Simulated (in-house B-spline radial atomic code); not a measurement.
# Ionising Po⁸⁰⁺ with different functionals

Computed with a radial B-spline atomic code at the basis-set limit: scalar-relativistic (spin-free X2C) Hamiltonian, Fermi nucleus of rms radius 5.5628 fm, spin-polarised at highest spin, spherical fractional occupations for the functionals. The ionisation energy is the difference of two self-consistent energies, [He] 2s2 → [He] 2s1, without Breit or QED terms; ε is the level of the shell that loses the electron (its least bound occupied spin orbital). There is no spin-orbit coupling in this Hamiltonian.

| method | rung | ΔSCF (eV) | -ε(2s) (eV) |
| --- | --- | --- | --- |
| RPBE | GGA | 26044.2 | 25887.1 |
| OLYP | GGA | 26037.6 | 25888.1 |
| revTPSS | meta-GGA | 26037.4 | 25892.3 |
| SCAN | meta-GGA | 26029.2 | 25895.6 |
| B97-1 | global hybrid | 26039.1 | 25916.5 |
| BHandHLYP | global hybrid | 26037.0 | 25960.4 |
| r2SCAN0 | global hybrid | 26029.3 | 25929.3 |

Among the functionals, which spreads more, the ΔSCF values or the orbital energies?

The orbital energies: ΔSCF values span about 15.0 eV and the orbital energies 73.3 eV; here energy differences depend much less on the functional than eigenvalues do.

How do they compare with the NIST value?

NIST lists 25990 eV ± 150 (tabulated theory, ground level to ground level). Errors run from +39.2 to +54.2 eV; all lie within about twice that uncertainty, so the table can't rank the methods.

Timing: 7 timed runs behind this took 0.07 to 0.14 s of wall time each (median 0.1 s), on one thread (processor not recorded).
